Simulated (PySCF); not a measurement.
Species: Rh(C5H4NH2)(CO)2, C7H6NO2Rh (singlet state).
Bonds: Rh1–C2, Rh1–C4, Rh1–C5, Rh1–C6, Rh1–C7, Rh1–C14, Rh1–C16, C2–N3, C2–C4, C2–C7, C4–C5, C5–C6, C6–C7, C14–O15, C16–O17. Hydrogens: H8, H9 on N3; H10 on C4; H11 on C5; H12 on C6; H13 on C7.

The calculation used PBE0-D3(BJ)/def2-SVP geometry optimisation, gas phase, def2 core potentials past Kr in PySCF 2.14.0.

**Question.** How far are the bound atoms from Rh1?

**Answer.** 7 atoms: C14 1.847 Å, C16 1.855 Å, C6 2.199 Å, C5 2.250 Å, C4 2.271 Å, C7 2.341 Å, C2 2.375 Å. The nearest atom not counted as bound is H12, at 2.92 Å.

**Question.** List the angles at Rh1, the widest 15.

**Answer.** 
```json
{"angle": "C6–Rh1–C16", "degrees": "164.6", "distance of the outer atoms (Å)": "4.02"}
{"angle": "C2–Rh1–C14", "degrees": "157.6", "distance of the outer atoms (Å)": "4.14"}
{"angle": "C4–Rh1–C14", "degrees": "151.3", "distance of the outer atoms (Å)": "3.99"}
{"angle": "C5–Rh1–C16", "degrees": "138.7", "distance of the outer atoms (Å)": "3.84"}
{"angle": "C7–Rh1–C16", "degrees": "129.4", "distance of the outer atoms (Å)": "3.80"}
{"angle": "C7–Rh1–C14", "degrees": "122.7", "distance of the outer atoms (Å)": "3.68"}
{"angle": "C5–Rh1–C14", "degrees": "116.4", "distance of the outer atoms (Å)": "3.49"}
{"angle": "C4–Rh1–C16", "degrees": "107.6", "distance of the outer atoms (Å)": "3.34"}
{"angle": "C2–Rh1–C16", "degrees": "104.6", "distance of the outer atoms (Å)": "3.36"}
{"angle": "C6–Rh1–C14", "degrees": "102.9", "distance of the outer atoms (Å)": "3.17"}
{"angle": "C14–Rh1–C16", "degrees": "91.4", "distance of the outer atoms (Å)": "2.65"}
{"angle": "C4–Rh1–C6", "degrees": "61.5", "distance of the outer atoms (Å)": "2.29"}
{"angle": "C5–Rh1–C7", "degrees": "61.1", "distance of the outer atoms (Å)": "2.34"}
{"angle": "C4–Rh1–C7", "degrees": "60.3", "distance of the outer atoms (Å)": "2.32"}
{"angle": "C2–Rh1–C5", "degrees": "60.3", "distance of the outer atoms (Å)": "2.32"}
```

**Question.** Describe the arrangement about Rh1 in numbers.

**Answer.** Angles from 35.0° to 164.6°. Some of the bound atoms are bonded to each other. The Rh–C distances aren't all alike: 1.847 to 2.375 Å.

**Question.** What are the other bond lengths?

**Answer.** C2–N3 1.367 Å; C2–C4 1.451 Å; C2–C7 1.417 Å; C4–C5 1.414 Å; C5–C6 1.433 Å; C6–C7 1.434 Å; C14–O15, C16–O17 1.147 Å. (A selection.)

**Question.** Give some angles away from the centre.

**Answer.** Rh1–C2–N3 126.8°, Rh1–C2–C4 67.9°, Rh1–C2–C7 71.2°, N3–C2–C4 124.7°, N3–C2–C7 127.4°, C4–C2–C7 107.9°, Rh1–C4–C2 75.8°, Rh1–C4–C5 71.0°, C2–C4–C5 108.5°, Rh1–C5–C4 72.6°.

**Question.** What are the rotational constants (commonest isotopes, rigid rotor)?

**Answer.** A = 1358, B = 857.8, C = 619.8 MHz: an asymmetric top.

Point group: C1 (no symmetry element, even within 0.4 Å). Charge 0, singlet. No frequency check.

Timing: the PBE0-D3(BJ)/def2-SVP geometry optimisation behind this (17 atoms in its input) needed 12 min on one thread of Arm Neoverse V1, with a peak memory of 0.97 GiB. The host was shared, so the time is rough.
